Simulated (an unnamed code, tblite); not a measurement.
Removing an electron: BeMe(SeMe) (C2H6BeSe). Total charge 0; singlet. Geometry: r2SCAN-D4/def2-SVP. The unnamed code, gas phase; energy differences of separate SCF runs; the oxidised species was run as a doublet alone.

```tsv
atom	x (Å)	y (Å)	z (Å)
Be1	-0.437	0.845	-0.055
C2	-1.958	0.800	0.646
H3	-1.923	0.675	1.743
H4	-2.586	-0.020	0.252
H5	-2.521	1.734	0.459
Se6	1.410	0.905	-0.918
C7	1.917	-0.979	-0.569
H8	2.018	-1.162	0.508
H9	2.891	-1.125	-1.053
H10	1.190	-1.672	-1.011
```

The xTB rows come from tblite. HOMO above LUMO, or a gap near zero within one spin, warns that the state may not be the lowest or that an electron is smeared out.

```tsv
level	−HOMO (eV)	vertical IE (eV)	−LUMO (eV)	HOMO–LUMO gap (eV)	remarks
GFN1-xTB	10.09	13.66	6.35	3.73	–
GFN2-xTB	10.26	13.03	6.67	3.60	–
PBE-D4/def2-TZVP	5.52	8.76	1.61	3.90	gap within one spin near zero (+1 doublet)
r2SCAN-D4/def2-TZVP	5.75	8.79	1.29	4.46	–
PBE0-D4/def2-TZVP	6.61	8.80	0.77	5.84	–
```

Relaxing the oxidised species (r2SCAN-D4/def2-SVP) changes its energy by -0.15 eV at PBE-D4/def2-TZVP, so the adiabatic ionisation energy to this nearest minimum is 8.61 eV. At PBE0-D4/def2-TZVP it is 8.64 eV.    Raw xTB energy differences between charge states are shifted by several eV; the methods need an empirical correction for them.

Cost (inputs of 10 atoms), on AMD EPYC 7R43: r2SCAN-D4/def2-TZVP single point in the unnamed code (2 runs), 3.5 to 6.5 s each on 4 threads. The hosts were shared with other jobs. The unnamed code was a development build.
